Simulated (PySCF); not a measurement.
Isomers of C6H9NS, mass 127.046 u with the commonest isotopes. The calculation used PBE0-D3(BJ)/def2-SVP geometry optimisation, gas phase (PySCF 2.14.0). One conformer each, none proved a minimum here; rigid rotors.

Question: Order these by rotational constant C, largest first.
A. `[CH3:1][CH2:2][c:3]1[n:4][c:5]([CH3:6])[cH:7][s:8]1` with C1–C2–C3–N4 -111°
B. `[CH:1]#[C:2][CH2:3][N:4]([CH3:5])[C:6]([CH3:7])=[S:8]` with C2–C3–N4–C5 58°, C3–N4–C6–C7 179°
C. `[CH3:1][CH:2]([CH3:3])[c:4]1[cH:5][s:6][cH:7][n:8]1` with C1–C2–C4–C5 -118°
D. `[CH3:1][S:2][c:3]1[cH:4][cH:5][cH:6][n:7]1[CH3:8]` with C1–S2–C3–C4 1°

Answer: C (1023 MHz), D (992.5 MHz), A (964.7 MHz), B (880.9 MHz).

Question: Order these by rotational constant B, smallest first.
A. `[CH:1]#[C:2][CH2:3][N:4]([CH3:5])[C:6]([CH3:7])=[S:8]` with C2–C3–N4–C5 58°, C3–N4–C6–C7 179°
B. `[CH3:1][CH:2]([CH3:3])[c:4]1[cH:5][s:6][cH:7][n:8]1` with C1–C2–C4–C5 -118°
C. `[CH3:1][CH2:2][c:3]1[n:4][c:5]([CH3:6])[cH:7][s:8]1` with C1–C2–C3–N4 -111° (2-ethyl-4-methylthiazole)
D. `[H]/[N:1]=[CH:2]\[C@H:3]1[CH2:4][CH2:5][C:6](=[S:7])[CH2:8]1` with N1–C2–C3–C4 116°, C2–C3–C4–C5 83°, C3–C4–C5–C6 28°, C4–C5–C6–S7 171°, C5–C6–C8–C3 -14°
E. `[CH3:1][S:2][c:3]1[cH:4][cH:5][cH:6][n:7]1[CH3:8]` with C1–S2–C3–C4 1°

Answer: D (986.2 MHz), B (1059 MHz), A (1153 MHz), C (1235 MHz), E (1455 MHz).

Question: Order these by dipole moment, largest first.
A. `[CH:1]#[C:2][CH2:3][N:4]([CH3:5])[C:6]([CH3:7])=[S:8]` with C2–C3–N4–C5 58°, C3–N4–C6–C7 179°
B. `[CH3:1][S:2][c:3]1[cH:4][cH:5][cH:6][n:7]1[CH3:8]` with C1–S2–C3–C4 1°
C. `[CH3:1][CH:2]([CH3:3])[c:4]1[cH:5][s:6][cH:7][n:8]1` with C1–C2–C4–C5 -118°
D. `[H]/[N:1]=[CH:2]\[C@H:3]1[CH2:4][CH2:5][C:6](=[S:7])[CH2:8]1` with N1–C2–C3–C4 116°, C2–C3–C4–C5 83°, C3–C4–C5–C6 28°, C4–C5–C6–S7 171°, C5–C6–C8–C3 -14°
E. `[CH3:1][CH2:2][c:3]1[n:4][c:5]([CH3:6])[cH:7][s:8]1` with C1–C2–C3–N4 -111°

Answer: A (4.50 D), D (3.10 D), C (1.13 D), B (0.91 D), E (0.72 D).

```json
{"SMILES": "C#CCN(C)C(C)=S", "point group": "C1", "Ia (u·Å²)": "192.22", "Ib (u·Å²)": "438.32", "Ic (u·Å²)": "573.70", "κ": "-0.69", "μa (D)": "2.21", "μb (D)": "3.89", "μc (D)": "0.39"}
{"SMILES": "CSc1cccn1C", "point group": "Cs", "Ia (u·Å²)": "168.41", "Ib (u·Å²)": "347.27", "Ic (u·Å²)": "509.18", "κ": "-0.54", "μa (D)": "0.34", "μb (D)": "0.84", "μc (D)": "0.02"}
{"SMILES": "[H]/N=C\\[C@H]1CCC(=S)C1", "point group": "C1", "Ia (u·Å²)": "139.60", "Ib (u·Å²)": "512.45", "Ic (u·Å²)": "568.51", "κ": "-0.93", "μa (D)": "0.92", "μb (D)": "2.26", "μc (D)": "1.91"}
{"SMILES": "CCc1nc(C)cs1", "point group": "C1", "Ia (u·Å²)": "153.24", "Ib (u·Å²)": "409.38", "Ic (u·Å²)": "523.87", "κ": "-0.77", "μa (D)": "0.11", "μb (D)": "0.69", "μc (D)": "0.17"}
{"SMILES": "CC(C)c1cscn1", "point group": "Cs", "Ia (u·Å²)": "125.67", "Ib (u·Å²)": "477.10", "Ic (u·Å²)": "493.85", "κ": "-0.98", "μa (D)": "0.42", "μb (D)": "1.05", "μc (D)": "0.00"}
```

Run times: 5 timed runs behind this (PBE0-D3(BJ)/def2-SVP geometry optimisation; inputs of 17 atoms) took 54 s to 2.9 min of wall time each (median 81 s), on one thread of Arm Neoverse V1 or Intel Xeon Platinum 8375C (where recorded). Some hosts were shared with other jobs.
